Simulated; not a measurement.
The gradient vanishes at this geometry of H2N (charge +1).

```xyz
3

N     -0.0041     0.2231     0.0062
H     -0.9804    -0.1295     0.0030
H      0.9844    -0.0936    -0.0091
```
Charge +1, spin multiplicity 1.

Minimum or saddle, according to PBE0/def2-TZVP, unrestricted?

Minimum. Modes (cm⁻¹): 645, 3219, 3456. At this level the state lies 16.5 kcal/mol above the end found at multiplicity 3. With <S²> = 0.98, this M_S = 0 solution mixes singlet and triplet and is not a pure singlet.
